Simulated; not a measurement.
Ligand-field states of [Ni(CN)4]2- (NiC₄N₄²⁻) at its PBE-D4/def2-SVPD geometry (relaxed as a singlet).

```xyz
9

Ni    0.000    0.000    0.000
C     0.151    0.360   -1.834
N     0.247    0.588   -2.991
C     0.983   -1.581   -0.230
N     1.601   -2.579   -0.375
C    -0.148   -0.358    1.835
N    -0.241   -0.584    2.992
C    -0.986    1.579    0.229
N    -1.608    2.574    0.373
```

CASSCF(8,5) on the Ni 3d shell in def2-SVP, averaged with equal weights over 10 triplets and 15 singlets, then SC-NEVPT2; no spin–orbit coupling. The space holds no ligand orbitals and no second d shell, so covalent complexes are described poorly. NEVPT2 shifts the excited states by 1.4 to 2.9 eV; shifts past about 1.5 eV mark a space that is too small, and such energies aren't to be trusted.

(1) Estimate the states' energies above the lowest.

Answers

(1) 
| state | CASSCF (cm⁻¹) | NEVPT2 (cm⁻¹) |
| --- | --- | --- |
| triplet 1 | 3407 | 16682 |
| triplet 2 | 5664 | 19245 |
| triplet 3 | 5664 | 19245 |
| triplet 4 | 13015 | 26600 |
| triplet 5 | 28085 | 51220 |
| triplet 6 | 28498 | 51550 |
| triplet 7 | 28498 | 51550 |
| triplet 8 | 35856 | 56142 |
| triplet 9 | 45254 | 65186 |
| triplet 10 | 45255 | 65186 |
| singlet 1 | 0 | 0 |
| singlet 2 | 20137 | 31540 |
| singlet 3 | 21106 | 32690 |
| singlet 4 | 21106 | 32690 |
| singlet 5 | 23393 | 35203 |
| singlet 6 | 43717 | 64986 |
| singlet 7 | 45689 | 66993 |
| singlet 8 | 47906 | 68821 |
| singlet 9 | 47906 | 68821 |
| singlet 10 | 50712 | 71206 |
| singlet 11 | 52977 | 73822 |
| singlet 12 | 53138 | 74000 |
| singlet 13 | 53138 | 74000 |
| singlet 14 | 53248 | 74073 |
| singlet 15 | 82357 | 97230 |
The lowest NEVPT2 state is a singlet. Run time 44 s (4 threads of Arm Neoverse V2 on a shared host), peak host memory 0.88 GiB.
